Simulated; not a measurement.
A set of 12 reactions (ligand exchange), with CCSD(T)/CBS values in kJ/mol:

| reaction | ΔE |
| --- | --- |
| `C[SiH2][SbH][SH]` + `PS` → `C[SiH2]SP` + `[SH][SbH2]` | -26.7 |
| `F[B]([AlH2])[SiH3]` + `CB(N)O` → `CB(N)O[SiH3]` + `F[BH][AlH2]` | -113.9 |
| `FBN[SiH3]` + `BN` → `BNBN[SiH3]` + H–F | 64.3 |
| `CC([SiH3])(Cl)Cl` + `OC(F)[SiH3]` → `FC([SiH3])O[SiH3]` + `CC(Cl)Cl` | -93.1 |
| `[F][Zr]([F])([F])[Br]` + `CC(C)N` → `CC(C)[NH][Zr]([F])([F])[F]` + HBr | 82.8 |
| `B[O][Al]([Cl])[Cl]` + `O[SiH3]` → `[SiH3][O][Al]([Cl])[Cl]` + `BO` | -29.6 |
| `C[O][Al]([F])[F]` + H₂S → `[F][Al]([F])[SH]` + CH₃OH | 17.5 |
| `[OH][Al]([OH])[F]` + `BO` → `B[O][Al]([OH])[F]` + H₂O | 2.0 |
| `[CH3][Al]([CH3])[O]BCl` + `CC(C)S` → `CC(C)[S][Al]([CH3])[CH3]` + `OBCl` | 46.2 |
| `BC[O][Al]([F])[SH]` + `COCN` → `BNCOC` + `C[O][Al]([F])[SH]` | -145.3 |
| `C=[N][AlH][SiH3]` + `[OH][In]([SH])[Br]` → `[SiH3][O][In]([SH])[Br]` + `C=[N][AlH2]` | -92.8 |
| `O[SiH]1[NH][AlH]1` + HBr → `Br[SiH]1[NH][AlH]1` + H₂O | -12.9 |

Calculated with an electronic-structure code (gas phase, PBE0-D4/def2-TZVP geometries, no zero-point term in ΔE). CCSD(T)/CBS adds triple-zeta CCSD(T) − MP2 to the extrapolated MP2 energy (def2 sets, frozen cores). This one scheme is used for every species. DFT in def2-TZVPP. B3LYP here is the variant with VWN-RPA as its local correlation; programs differ in this. Elements past krypton have def2 core potentials. For Br, In, Sb, Zr outer-core shells are correlated without core-valence functions, which leaves a few kJ/mol of doubt a bond. Scalar relativity is left out up to krypton. One conformer a species, not always the lowest. Close contacts that the SMILES don't draw, and that count in the energies: Cl···Al 2.55 Å in `[CH3][Al]([CH3])[O]BCl`.

**Question.** Give the mean, mean absolute and largest difference (level minus CCSD(T)/CBS, kJ/mol) for: r2SCAN-D4, PBE0-D4, B3LYP-D4, ωB97X-V, PBE, r2SCAN, PBE0, HF/def2-TZVPP, MP2/def2-TZVPP, CCSD(T)/def2-TZVPP, HF/def2-QZVPP, MP2/def2-QZVPP, SCS-MP2/def2-QZVPP, MP2/CBS(def2). (Estimate.)

**Answer.** The calculation gave: 
| level | mean | mean absolute | largest |
| --- | --- | --- | --- |
| r2SCAN-D4 | 3.6 | 4.6 | 11.6 |
| PBE0-D4 | 3.3 | 6.4 | 21.1 |
| B3LYP-D4 | 1.4 | 2.6 | 8.7 |
| ωB97X-V | 2.3 | 3.3 | 10.4 |
| PBE | 7.3 | 10.0 | 34.0 |
| r2SCAN | 4.1 | 5.3 | 13.8 |
| PBE0 | 4.7 | 7.3 | 22.8 |
| HF/def2-TZVPP | -1.9 | 14.2 | -28.9 |
| MP2/def2-TZVPP | -1.8 | 3.1 | -8.8 |
| CCSD(T)/def2-TZVPP | 0.6 | 2.4 | 6.6 |
| HF/def2-QZVPP | -2.1 | 15.1 | -30.3 |
| MP2/def2-QZVPP | -2.2 | 2.9 | -9.8 |
| SCS-MP2/def2-QZVPP | -2.0 | 4.7 | -13.7 |
| MP2/CBS(def2) | -2.4 | 3.0 | -9.2 |

The largest T1 diagnostic in the set is 0.016, for `[F][Zr]([F])([F])[Br]` (customary mark 0.02).

CCSD(T)/CBS is a level of theory with its own doubt, and the functionals carry their triple-zeta basis error, so these figures describe this set and don't rank the functionals.

Wall times of runs on species here (2 to 20 atoms): PBE0-D4/def2-TZVPP single point (45 runs), 0.15 to 8.5 s each on 2 to 4 threads, plus one NVIDIA H100 GPU for 3 of the runs; wB97X-V/def2-TZVPP single point (45 runs), 0.4 to 18 s each on 2 to 4 threads, plus one NVIDIA H100 GPU for 3 of the runs; CCSD(T)/def2-QZVPP single point (13 runs), 0.75 s to 4.8 min each on 2 threads, plus one NVIDIA H100 GPU for 4 of the runs; PBE0-D4/def2-TZVP vibrational analysis (34 runs), 0.8 s to 3.5 min each on 2 to 4 threads, plus one NVIDIA H100 GPU for one of the runs. They ran on various AMD EPYC, Arm Neoverse and Intel Xeon processors (where recorded). Some hosts and some GPUs were shared, and the program was a development build.
